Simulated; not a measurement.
A nudged elastic band was laid between two geometries of C2H9NOSi2 (15 atoms, charge 0, multiplicity 1).

The calculation used RKS PBE-D4/STO-3G.

```yaml
movable_images: 9
climbing_image: yes
spring: 5.0 eV/Å²
optimiser: quadratic models (default)
start_path: through a guess of the saddle point
force_threshold: 0.05 eV/Å
iteration_limit: 34
end_points: relaxed
```

Image 0:

```xyz
15
Properties=species:S:1:pos:R:3
C -2.096 0.885 1.344
C -0.830 0.469 1.084
O 0.327 1.217 1.439
Si -0.400 -1.141 0.178
N 0.369 -0.906 -1.379
Si 1.991 -0.241 -1.548
H -2.968 0.283 1.052
H -2.309 1.833 1.865
H -0.073 2.059 1.900
H -1.655 -1.857 -0.011
H 0.529 -1.895 1.011
H -0.293 -0.555 -2.112
H 2.834 -0.887 -0.553
H 2.479 -0.521 -2.892
H 2.072 1.208 -1.348
```

Image 10:

```xyz
15
Properties=species:S:1:pos:R:3
C -2.153 0.924 1.230
C -0.863 0.554 1.018
O 0.246 1.409 1.271
Si -0.335 -1.129 0.319
N 0.427 -1.044 -1.256
Si 2.013 -0.323 -1.510
H -2.987 0.240 1.019
H -2.422 1.916 1.629
H -0.205 2.276 1.624
H -1.545 -1.934 0.224
H 0.631 -1.717 1.238
H -0.249 -0.828 -2.027
H 2.520 -0.742 -2.811
H 2.017 1.142 -1.494
H 2.884 -0.794 -0.445
```

Question: What changes between the two ends?

Answer: No bond is made or broken. The dihedral Si4–N5–Si6–H15 goes from -76 to 44°. The two ends are copies of one structure, up to a mirror image or an exchange of like atoms.

Question: What energy profile does the band end with?

Answer: The forces met the threshold. The highest image is number 5 of 0 to 10, 0.047 eV above the ends, which have the same energy within 2 meV. A vibrational analysis at the climbing image gives one clearly imaginary mode, 97i cm⁻¹: a first-order saddle point. Limits of this set-up: minimal basis.

```
image  path coordinate (Å)  energy (eV)  dihedral Si4–N5–Si6–H15 (°)
    0                 0.00        0.000                          -76
    1                 0.48        0.003                          -69
    2                 0.96        0.012                          -60
    3                 1.44        0.027                          -50
    4                 1.92        0.043                          -39
    5                 2.41        0.047                          -29
    6                 2.94        0.044                          -14
    7                 3.47        0.033                            2
    8                 4.00        0.018                           18
    9                 4.53        0.005                           33
   10                 5.06        0.000                           44
```

Question: What is the geometry of the highest image?

Answer: 
```xyz
15
Properties=species:S:1:pos:R:3
C -2.196 0.917 1.257
C -0.894 0.559 1.111
O 0.190 1.375 1.539
Si -0.321 -1.053 0.291
N 0.405 -0.824 -1.271
Si 2.059 -0.367 -1.610
H -3.012 0.266 0.916
H -2.495 1.867 1.731
H -0.290 2.204 1.941
H -1.509 -1.887 0.159
H 0.670 -1.670 1.166
H -0.257 -0.733 -2.068
H 2.932 -1.531 -1.762
H 2.098 0.391 -2.854
H 2.598 0.436 -0.517
```

Question: What are the harmonic wavenumbers there?

Answer: 97i, 26, 37, 152, 201, 249, 263, 388, 476, 589, 611, 656, 682, 732, 768, 811, 820, 926, 976, 1010, 1020, 1041, 1050, 1092, 1110, 1228, 1375, 1488, 1543, 1743, 2547, 2577, 2593, 2621, 2626, 3307, 3465, 3541, 3689 cm⁻¹.

Run time: 13 min on 1 thread of Arm Neoverse N1, on a shared host, peak memory 0.12 GiB.
